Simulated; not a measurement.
Results of a calculation; reference values are marked as such.
W14+, configuration [Kr] 4d10 4f(5/2: 6, 7/2: 7) 5s1 (not the ground configuration).

Level of theory: Dirac Kohn-Sham, relativistic LDA (MacDonald-Vosko exchange, VWN5 correlation), spin-unpolarised, spherical densities, finite nucleus; Fermi nuclear charge, rms radius 5.3658 fm (a radial shooting solver on a logarithmic mesh with Libxc functionals).

Energy parts (eV):
total: -436909.44
kinetic: 490277.63
electron-nucleus: -1073599.79
Hartree: 153871.77
exchange-correlation: -7459.04

Orbitals (lengths in bohr, moments of r in powers of bohr; <r^-3> diverges for s and p1/2; r(max) is where P^2 peaks; r(90%) holds 90 % of the orbital's charge):
[
 {"orbital": "1s1/2", "occ.": "2", "eigenvalue (eV)": "-69179.94", "<r^-3>": "-", "r(max)": "0.01151", "r(90%)": "0.0336", "<r^2>": "0.0004672"},
 {"orbital": "2s1/2", "occ.": "2", "eigenvalue (eV)": "-12181.85", "<r^-3>": "-", "r(max)": "0.06615", "r(90%)": "0.121", "<r^2>": "0.007115"},
 {"orbital": "2p1/2", "occ.": "2", "eigenvalue (eV)": "-11675.68", "<r^-3>": "-", "r(max)": "0.04913", "r(90%)": "0.106", "<r^2>": "0.005074"},
 {"orbital": "2p3/2", "occ.": "4", "eigenvalue (eV)": "-10339.64", "<r^-3>": "16190", "r(max)": "0.05594", "r(90%)": "0.116", "<r^2>": "0.006271"},
 {"orbital": "3s1/2", "occ.": "2", "eigenvalue (eV)": "-3020.060", "<r^-3>": "-", "r(max)": "0.1861", "r(90%)": "0.296", "<r^2>": "0.04641"},
 {"orbital": "3p1/2", "occ.": "2", "eigenvalue (eV)": "-2792.002", "<r^-3>": "-", "r(max)": "0.1741", "r(90%)": "0.287", "<r^2>": "0.04252"},
 {"orbital": "3p3/2", "occ.": "4", "eigenvalue (eV)": "-2502.588", "<r^-3>": "3667", "r(max)": "0.1881", "r(90%)": "0.308", "<r^2>": "0.04908"},
 {"orbital": "3d3/2", "occ.": "4", "eigenvalue (eV)": "-2114.941", "<r^-3>": "636.5", "r(max)": "0.1471", "r(90%)": "0.280", "<r^2>": "0.03797"},
 {"orbital": "3d5/2", "occ.": "6", "eigenvalue (eV)": "-2051.579", "<r^-3>": "541.7", "r(max)": "0.1510", "r(90%)": "0.286", "<r^2>": "0.03977"},
 {"orbital": "4s1/2", "occ.": "2", "eigenvalue (eV)": "-839.2342", "<r^-3>": "-", "r(max)": "0.4216", "r(90%)": "0.645", "<r^2>": "0.2279"},
 {"orbital": "4p1/2", "occ.": "2", "eigenvalue (eV)": "-743.9851", "<r^-3>": "-", "r(max)": "0.4209", "r(90%)": "0.659", "<r^2>": "0.2340"},
 {"orbital": "4p3/2", "occ.": "4", "eigenvalue (eV)": "-675.9795", "<r^-3>": "863.1", "r(max)": "0.4502", "r(90%)": "0.705", "<r^2>": "0.2681"},
 {"orbital": "4d3/2", "occ.": "4", "eigenvalue (eV)": "-518.0764", "<r^-3>": "132.5", "r(max)": "0.4456", "r(90%)": "0.745", "<r^2>": "0.2872"},
 {"orbital": "4d5/2", "occ.": "6", "eigenvalue (eV)": "-505.3039", "<r^-3>": "110.6", "r(max)": "0.4548", "r(90%)": "0.760", "<r^2>": "0.2993"},
 {"orbital": "5s1/2", "occ.": "1", "eigenvalue (eV)": "-324.1061", "<r^-3>": "-", "r(max)": "0.9110", "r(90%)": "1.34", "<r^2>": "1.013"},
 {"orbital": "4f5/2", "occ.": "6", "eigenvalue (eV)": "-304.4078", "<r^-3>": "21.96", "r(max)": "0.4176", "r(90%)": "0.877", "<r^2>": "0.3603"},
 {"orbital": "4f7/2", "occ.": "7", "eigenvalue (eV)": "-301.8754", "<r^-3>": "21.04", "r(max)": "0.4221", "r(90%)": "0.886", "<r^2>": "0.3677"}
]

The highest occupied level is 4f7/2 at -301.88 eV. The electron density at the nucleus is 1.403e+06 e/bohr^3. The density falls to 0.001 e/bohr^3 at r = 1.89 bohr. Summed over all electrons, <r^2> = 11.50 bohr^2, which gives a Langevin (diamagnetic) susceptibility term of -9.11 x 10^-6 cm^3/mol.

The run behind this took 0.14 s of wall time on one thread (processor not recorded).
